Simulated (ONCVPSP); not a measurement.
**Building the ONCV potential for Ba (LDA (Perdew-Wang 92), scalar-relativistic).**

ONCVPSP 4.0.1 input, shortened (lines: element, Z, core and valence counts, functional; n l f; lmax; l rc ep ncon nbas qcut; lloc lpopt rc5 dvloc0; l nproj debl; icmod fcfact rcfact), LDA (Perdew-Wang 92), scalar-relativistic:

```
  Ba 56.00   11    1  -001012      upf
    1    0    2.00
    2    0    2.00
    2    1    6.00
    3    0    2.00
    3    1    6.00
    3    2   10.00
    4    0    2.00
    4    1    6.00
    4    2   10.00
    5    0    2.00
    5    1    6.00
    6    0    2.00
    2
    0    4.00    0.00    5    8    1.40
    1    3.30    0.02    4    8    2.60
    2    4.05    0.15    4    8    2.30
    4    5    2.40    1.00
    0    2    0.80
    1    2    3.50
    2    3    3.70
    3    4.25    1.40
```

All-electron outer shells of the reference configuration (LDA (PZ), scalar-relativistic, ld1.x):

```tsv
shell	level (eV)	outermost node (bohr)	outermost maximum (bohr)
6s	-3.35	1.96	4.05
```

(1) Does this generation succeed?

## Answers

(1) No. ONCVPSP 4.0.1 stopped with "optimize: ERROR ps0norm > uunorm, code will stop": the continuity conditions at rc already need more norm inside rc than the all-electron wave has, so norm conservation cannot be met. It happened in the p channel.

Time and hardware: the ONCVPSP run behind this lasted 1.6 s of wall time on one thread (processor not recorded).
